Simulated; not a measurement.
All-electron atom: U XCII in 1s1. Calculated with a radial shooting solver on a logarithmic mesh with Libxc functionals: non-relativistic Kohn-Sham, PBE, spin-polarised, spherical densities, point nucleus; open shells are filled with parallel spins first (spin-orbit coupling, left out, can overturn this in heavy ions); relativity is left out, which matters for an element this heavy.

Radial electron density D(r) = 4 pi r^2 rho(r):

```
   r/bohr * D(r) (the largest magnitude, 49.7, reaches the edge; | marks zero)
 0.000547 |*
0.0006021 |*
0.0006627 |*
0.0007295 | *
 0.000803 | *
0.0008769 | *
0.0009653 |  *
 0.001063 |  *
  0.00117 |   *
 0.001287 |    *
 0.001417 |    *
  0.00156 |     *
 0.001717 |      *
  0.00189 |        *
 0.002064 |         *
 0.002272 |           *
 0.002501 |             *
 0.002753 |               *
  0.00303 |                 *
 0.003336 |                    *
 0.003672 |                       *
 0.004042 |                          *
 0.004449 |                             *
 0.004858 |                                *
 0.005348 |                                    *
 0.005886 |                                       *
 0.006479 |                                           *
 0.007132 |                                              *
 0.007851 |                                                 *
 0.008642 |                                                   *
 0.009513 |                                                     *
  0.01047 |                                                      *
  0.01143 |                                                      *
  0.01259 |                                                     *
  0.01385 |                                                   *
  0.01525 |                                               *
  0.01679 |                                           *
  0.01848 |                                      *
  0.02034 |                                 *
  0.02239 |                           *
  0.02465 |                     *
  0.02691 |                 *
  0.02963 |            *
  0.03261 |        *
   0.0359 |     *
  0.03951 |   *
  0.04349 | *
  0.04788 |*
   0.0527 |*
  0.05801 *
  0.06335 *
  0.06973 *
  0.07676 *
  0.08449 *
    0.093 *
   0.1024 *
```

D(r) has 1 maximum, at r = 0.0109 bohr.

The run behind this took 0.03 s (wall time) on one thread (processor not recorded).
